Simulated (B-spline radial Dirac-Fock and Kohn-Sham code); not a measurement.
## Auger decay of the M4 hole in Rn

System: the free radon atom, [Xe] 4f14 5d10 6s2 6p6.

Method: a relativistic independent-particle model: LDA orbitals of the hole state, radiative multipoles to third order, Auger rates from the Coulomb interaction with a continuum orbital, Dirac-Fock energies. Computed with a radial finite-basis atomic code. Kinetic energies are configuration averages from the vacuum level; the two-hole energies are estimated from single-hole states.

| transition | kinetic energy (eV) | width (meV) | share (%) |
| --- | --- | --- | --- |
| M4-M5O4 | 54.89 | 152 | 5.1 |
| M4-M5O5 | 59.91 | 22.1 | 0.7 |
| M4-N1N4 | 1312.0 | 94.9 | 3.2 |
| M4-N2N4 | 1459.5 | 85.2 | 2.9 |
| M4-N3N4 | 1613.4 | 168 | 5.6 |
| M4-N1N6 | 1646.0 | 48.5 | 1.6 |
| M4-N2N6 | 1790.9 | 33.3 | 1.1 |
| M4-N4N4 | 1845.9 | 155 | 5.2 |
| M4-N4N5 | 1874.8 | 305 | 10.3 |
| M4-N3O4 | 2144.3 | 18.2 | 0.6 |
| M4-N4N6 | 2183.5 | 183 | 6.2 |
| M4-N4N7 | 2187.3 | 218 | 7.3 |
| M4-N4O1 | 2205.5 | 19.9 | 0.7 |
| M4-N5N6 | 2210.1 | 212 | 7.1 |
| M4-N4O2 | 2260.6 | 18.2 | 0.6 |
| M4-N4O3 | 2294.3 | 34.3 | 1.2 |
| M4-N4O4 | 2377.3 | 41.0 | 1.4 |
| M4-N4O5 | 2381.7 | 46.4 | 1.6 |
| M4-N5O4 | 2406.1 | 33.2 | 1.1 |
| M4-N6N6 | 2516.2 | 206 | 6.9 |
| M4-N6N7 | 2522.2 | 593 | 19.9 |
| M4-N6O4 | 2712.2 | 21.7 | 0.7 |
| M4-N6O5 | 2716.8 | 30.7 | 1.0 |
| M4-N7O4 | 2718.8 | 21.7 | 0.7 |

The listed channels hold 93 % of the non-radiative rate. Summed by principal shells, of 2.97 eV in all: MNN 81.3 %, MNO 11.5 %, MMO 5.8 %, MOO 0.6 %, MNP 0.5 %, MMP 0.2 %.
